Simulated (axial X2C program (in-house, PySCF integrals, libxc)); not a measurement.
## BhB at several levels of theory

Computed with an in-house relativistic program for diatomic molecules. Spin-free means the one-electron spin-free X2C Hamiltonian; two-component (2c) means X2C with spin–orbit coupling and atomic mean-field two-electron Coulomb and Gaunt terms, so the difference of the two also holds small scalar two-electron terms. Basis: Bh dyall-cv3z [14s16p12d9f4g], B dyall-v3z [7s6p2d1f] (cores contracted in-house); Gaussian nuclei, density fitting, unrestricted open shells. Masses: Bh 270 u (mass number), B 11.009 u.

State, spin-free: M_S = 1, Λ = 0 (beyond evenly filled blocks: δ+α, δ-α); electrons by block: σα: 19, σβ: 19, π+α: 11, π+β: 11, π-α: 11, π-β: 11, δ+α: 6, δ+β: 5, δ-α: 6, δ-β: 5, φ+α: 2, φ+β: 2, φ-α: 2, φ-β: 2. Fragments: Bh + B.

State, 2c: Ω = 2 (⟨Sz⟩ = 0.35, ⟨Lz⟩ = 1.65 at PBE50); electrons by block: 1/2: 31, -1/2: 30, 3/2: 17, -3/2: 16, 5/2: 7, -5/2: 7, 7/2: 2, -7/2: 2. Fragments: Bh + B.

```
Hamiltonian   level  Re (Å)  ωe (cm⁻¹)  ωexe (cm⁻¹)  αe (cm⁻¹)  De (eV)  D0 (eV)  k (mdyn/Å)  μ (D)
  spin-free    PBE0   1.894      869.6         4.11    0.00265     2.69     2.63        4.71  -2.57
  spin-free      HF   1.983      751.8         3.07    0.00195    0.433    0.387        3.52  -4.34
  spin-free   B3LYP   1.904      850.7         4.34    0.00271     2.45     2.40        4.51  -2.22
  spin-free   PBE50   1.885      864.7         3.75     0.0028     2.22     2.17        4.66  -2.99
  spin-free  r2SCAN   1.896      865.9            4    0.00265     3.18     3.13        4.67  -2.39
         2c   PBE50   1.895      782.1         5.74    0.00394     2.37     2.32        3.81  -2.09
         2c  r2SCAN   1.891      843.6         5.38    0.00324     2.87     2.82        4.44  -1.89
```

Dipoles are positive if B is the positive end.

The state is one determinant whose occupation by symmetry is held fixed; it was picked as the lowest of a PBE0 search that is not exhaustive. Dissociation energies refer to the lowest single-determinant-based atoms at the same level and basis. Density functionals use the spin component along the axis (collinear). The 2c atoms are single determinants rather than J levels; their spin–orbit lowering is only partly caught, and De is too large by that part. This holds for PBE50, r2SCAN. PBE0 can misorder states that lie within some tenths of an eV, so this need not be the ground state of the molecule. The nearest other spin-free determinant of the search, M_S = 2, Λ = 0, lies 0.08 eV up at the distance of the search. Without a current term, density functionals place determinants with orbital angular momentum somewhat too high. With several unpaired electrons one determinant need not be a pure state. A state of lower Ω lies just above, and one determinant can place such states too high, so the state shown need not be the lowest. The search has Ω = 1 only 0.01 eV up. The determinant is spin-polarised beyond a pure state at some levels (its spin-free form has ⟨S²⟩ too high), which makes Re and μ there less reliable. The stretched end of a curve changes character and is left out.

The spin-free and the 2c determinant differ in configuration, so the two halves of the table describe two states.

No reliable constants came from B3LYP (2c), CCSD (2c), CCSD (spin-free), CCSD(T) (2c), CCSD(T) (spin-free), HF (2c), MP2 (2c), MP2 (spin-free), PBE0 (2c): no minimum in range, unconverged points, a curve that is not smooth, a change of character along it, or the two Hamiltonians disagreeing along it.

Rough cost a point (2c) on 2 thread(s) of a shared host, integrals apart: PBE50 2 s, r2SCAN 1.5 s.

The whole task took 23 min on 2 threads of Arm Neoverse V2, on a shared host.
